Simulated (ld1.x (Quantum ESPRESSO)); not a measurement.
# What one change does to a pseudopotential (Pu, ultrasoft)

plutonium (Pu), ultrasoft, made with ld1.x (Quantum ESPRESSO) 7.5 (revPBE, scalar-relativistic). Core [Xe] 4f14 5d10, reference 5f6 6s2 6p6 6d0 7s1 7p0 (charge +1). Waves: 6s (bound): rcut 1.95, rcutus 2.60 bohr; 7s (bound): rcut 1.95, rcutus 2.60 bohr; 6p (bound): rcut 2.70, rcutus 3.70 bohr; 7p (bound, empty): rcut 2.70, rcutus 3.70 bohr; 6d (bound, empty): rcut 2.45, rcutus 3.30 bohr; 6d channel at 0.95 Ry: rcut 2.45, rcutus 3.30 bohr; 5f (bound): rcut 1.30, rcutus 1.45 bohr; 5f channel at 4.2 Ry: rcut 1.30, rcutus 1.45 bohr. Local part: all-electron potential smoothed inside 2.75 bohr (lloc = -2). Core correction: Bessel-smoothed model core inside 0.80 bohr. Augmentation charge: PSQ, inside the norm-conserving radii.

All-electron outer shells of the reference configuration (revPBE, scalar-relativistic, ld1.x):

```csv
shell,level (eV),outermost node (bohr),outermost maximum (bohr)
5p,-229.03,0.39,0.67
5d,-112.03,0.41,0.76
6s,-55.16,0.75,1.29
6p,-28.55,0.85,1.56
7s,-8.79,1.69,3.30
5f,-8.05,0.42,0.99
6d,-6.70,1.03,2.36
7p,-5.01,2.15,4.57
```

Change: waves 6s (bound): rcut 1.95, rcutus 2.88 bohr; 7s (bound): rcut 1.95, rcutus 2.88 bohr.

Cutoffs: the cutoffs (Ry, on a coarse ladder) from which the occupation-weighted sum of valence levels, in a spherical-Bessel basis at the reference potential, stays within 10 and 1 mRy of its value at 400 Ry; they do not see the model core or the augmentation charge, which bear on the density cutoff. Errors are all-electron minus pseudo energies relative to the spin-unpolarised reference configuration.

Task: Predict the effect on cutoff, ghosts and configuration errors.

Result: The potential gets neither clearly harder nor softer (70 Ry and 110 Ry → 70 Ry and 110 Ry); the f channel sets the loose cutoff, while the largest relative change is in s, which becomes softer; the number of tests that count goes from 7 to 2 (the test run of the changed file stopped, so its transferability is not established); neither file shows a bound ghost at the reference potential, the only one tested.

```csv
quantity,base,changed
"cutoff, loose",70 Ry,70 Ry
"cutoff, tight",110 Ry,110 Ry
loose cutoff by channel (10 mRy a level),"s 12 Ry, p 6 Ry, f 55 Ry","s 10 Ry, p 6 Ry, f 55 Ry"
bound ghosts,none,none
"tests counted (converged, no solver errors)",7 of 7,2 of 7 (the test run stopped)
"error for 5f6 6s2 6p6 6d0 7s2 7p0, meV [ΔE -6.23 eV]",+4.9,+4.4
"error for 5f6 6s2 6p6 6d0 7s0 7p0, meV [ΔE 11.59 eV]",-9.2,-10
s: phases at 4.01 bohr within 0.05 rad from the reference energy up to (Ry; the scan ends near 5),to the end of the scan,to the end of the scan
p: phases at 4.01 bohr within 0.05 rad from the reference energy up to (Ry; the scan ends near 5),0.7,0.7
d: phases at 4.01 bohr within 0.05 rad from the reference energy up to (Ry; the scan ends near 5),3.3,3.3
f: phases at 4.01 bohr within 0.05 rad from the reference energy up to (Ry; the scan ends near 5),to the end of the scan,to the end of the scan
lowest overlap eigenvalue by channel,"s 0.07, p 0.73, d 0.30, f 0.55","s 0.09, p 0.73, d 0.30, f 0.55"
```

Base: These tests converged, but a pseudo level misses the all-electron one widely, so the file describes the atom poorly there or has found another state: 5f5 6s2 6p6 6d0 7s0 7p0: empty 7p by 8.7 eV (a node warning on the way).

The phases are scanned on a grid, which can step over a narrow ghost, so a range of agreement may be shorter than given.

Cost: of two timed runs behind this, the shorter took 2.3 s of wall time and the longer 4.8 s, on one thread (processor not recorded).
